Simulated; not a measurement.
Values are calculated unless marked as measured or tabulated.
Mean orbital radii <r> (bohr) of the polonium ion Po+, [Hg] 6p3, at several levels of relativity; Dirac values are averaged over j with weights 2j + 1. Spin-unpolarised spherical Kohn-Sham, PBEsol, point nucleus unless stated (finite: rms radius 5.5628 fm), a radial shooting solver on a logarithmic mesh with Libxc functionals. A level marked "c x" has the speed of light scaled by that factor and shares open shells by 2j + 1; other Dirac levels either fill j = l - 1/2 first or share by 2j + 1.

| shell | non-rel. | scalar-rel. | Dirac, low j first | Dirac, 2j+1 shares, finite nucleus | change of magnitude, last against first (%) |
|---|---|---|---|---|---|
| 3s | 0.1900 | 0.1687 | 0.1681 | 0.1682 | -11.47 |
| 3p | 0.1806 | 0.1711 | 0.1699 | 0.1699 | -5.96 |
| 3d | 0.1572 | 0.1551 | 0.1551 | 0.1551 | -1.31 |
| 4s | 0.4133 | 0.3701 | 0.3700 | 0.3701 | -10.44 |
| 4p | 0.4151 | 0.3955 | 0.3938 | 0.3938 | -5.14 |
| 4d | 0.4172 | 0.4144 | 0.4146 | 0.4146 | -0.62 |
| 4f | 0.4203 | 0.4290 | 0.4296 | 0.4296 | +2.20 |
| 5s | 0.9021 | 0.8089 | 0.8098 | 0.8101 | -10.20 |
| 5p | 0.9604 | 0.9206 | 0.9178 | 0.9177 | -4.45 |
| 5d | 1.154 | 1.173 | 1.177 | 1.175 | +1.79 |
| 6s | 2.259 | 2.014 | 2.025 | 2.018 | -10.68 |
| 6p | 2.678 | 2.615 | 2.627 | 2.606 | -2.70 |

Timing: 4 timed runs behind this needed 0.17 to 0.25 s of wall time each, on one thread (processor not recorded).
